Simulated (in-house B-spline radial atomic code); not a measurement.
The outermost shell (largest non-relativistic mean radius) with and without relativity; Dirac values are averaged over j. Computed with a radial B-spline atomic code at the basis-set limit: non-relativistic Hartree-Fock and Dirac-Hartree-Fock, averages of the configuration (point nuclei without relativity, finite nuclei with it).

| ion | configuration | outermost shell | radius non-relativistic (bohr) | radius Dirac (bohr) | radius change (%) | level non-relativistic (eV) | level Dirac (eV) | spin-orbit splitting (eV) |
| --- | --- | --- | --- | --- | --- | --- | --- | --- |
| Rb2+ | [Ar] 3d10 4s2 4p5 | 4p | 1.6532 | 1.6448 | -0.50595 | -39.749 | -39.836 | 1.0361 |
| Ag2+ | [Kr] 4d9 | ? | ? | ? | ? | ? | ? | ? |
| Gd2+ | [Xe] 4f7 5d1 | 5d | 2.339 | 2.3957 | 2.4236 | -19.837 | -19.163 | 0.23529 |
| Tm2+ | [Xe] 4f13 | ? | ? | ? | ? | ? | ? | ? |
| U2+ | [Rn] 5f4 | 6p | 1.9452 | 1.8324 | -5.799 | -36.877 | -40.078 | 9.4411 |

(1) Fill in the row of Ag2+.

(2) Fill in the row of Tm2+.

(3) Which member changes most?

## Answers

(1) outermost shell: 4d; radius non-relativistic (bohr): 1.287; radius Dirac (bohr): 1.2974; radius change (%): 0.81033; level non-relativistic (eV): -36.680; level Dirac (eV): -36.11; spin-orbit splitting (eV): 0.6753.

(2) outermost shell: 5p; radius non-relativistic (bohr): 1.5363; radius Dirac (bohr): 1.4779; radius change (%): -3.7994; level non-relativistic (eV): -45.544; level Dirac (eV): -47.742; spin-orbit splitting (eV): 6.0758.

(3) Uranium (U2+): its 6p shell contracts by 5.8 %.

Time and hardware: 10 timed runs behind this needed 0.06 to 2.3 s of wall time each (median 0.76 s), on one thread (processor not recorded).
